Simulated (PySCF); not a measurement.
Compound: [RuCp(CO)2(C2H2)]+, C9H7O2Ru (charge +1 and singlet state).
SMILES: `[O+]#[C-]->[Ru+2]12345(<-[C-]#[O+])(<-[CH]#[CH]->1)<-[cH]1[cH]->2[cH]->3[cH-]->4[cH]->51`

Level of theory: PySCF 2.14.0, density-fitted response routines, TDDFT CAM-B3LYP/def2-SVPD, vertical, gas phase, core orbitals frozen in the response, def2 core potentials past Kr. Isolated species at its PBE0-D3(BJ)/def2-SVP geometry, gas phase. Spin–orbit coupling is left out.

Computed states:

| state | E (eV) | f |
| --- | --- | --- |
| S1 | 4.03 | 0.0009 |
| S2 | 4.46 | 0.0000 |
| S3 | 4.82 | 0.0001 |
| S4 | 5.15 | 0.020 |
| S5 | 5.16 | 0.010 |
| S6 | 5.18 | 0.0051 |
| S7 | 5.48 | 0.0001 |
| S8 | 5.64 | 0.0001 |
| S9 | 5.67 | 0.0008 |
| S10 | 5.82 | 0.022 |

Each state is given a Gaussian of 0.5 eV full width at half maximum, with ε(max) = 2.175×10⁸ f / Δν̃ (Δν̃ the width in cm⁻¹). The width is an assumption, not a result. The curve ends short of the highest state used, and states not computed would add to its high-energy end.

Task: Give the broadened spectrum and its maxima.

Result: 
λ (nm), ε (L mol⁻¹ cm⁻¹) and a bar:
```
    237.5       1860 #############################
    242.3       1897 ##############################
    247.2       1552 #########################
    252.0       1046 #################
    256.8        593 #########
    261.6        289 #####
    266.5        122 ##
    271.3         49 #
    276.1         22 
    280.9         17 
    285.8         20 
    290.6         27 
    295.4         36 #
    300.2         43 #
    305.1         46 #
    309.9         46 #
    314.7         42 #
    319.5         36 #
    324.4         28 
    329.2         21 
    334.0         15 
    338.9         10 
    343.7          6 
    348.5          4 
    353.3          2 
    358.2          1 
    363.0          1 
    367.8          0 
    372.6          0 
    377.5          0
```

Maxima: 307 nm (4.04 eV), ε about 47, made up of S1 (99%); 240 nm (5.16 eV), ε about 1900, made up of S4 (56%), S5 (29%) and S6 (14%) (ε in L mol⁻¹ cm⁻¹; maxima over ε = 5, shares over 10%).

Task: On this curve, what absorbance would a 10⁻⁵ mol/L sample give at 254 nm over a 1 cm path?

Result: 254 nm is 4.881 eV, where ε is about 840 L mol⁻¹ cm⁻¹, so A = ε c l ≈ 0.0084 (Beer–Lambert, with the gas-phase spectrum and the assumed width).

Task: Coming from long wavelengths, where does ε first pass 100 L mol⁻¹ cm⁻¹?

Result: At about 268 nm (4.63 eV), 0.60 eV above S1.

Task: What would ε be at 5.16 eV, the highest of these maxima, with half the width (0.25 eV)?

Result: About 3810 L mol⁻¹ cm⁻¹ against 1930, a factor of about 1.97; a lone state at its own centre would give exactly 2.

Time: 4.5 min wall (grids of density and orbitals included); peak memory 2.0 GiB. Hardware: one thread of an Intel Xeon at 2.70 GHz, on a shared host.
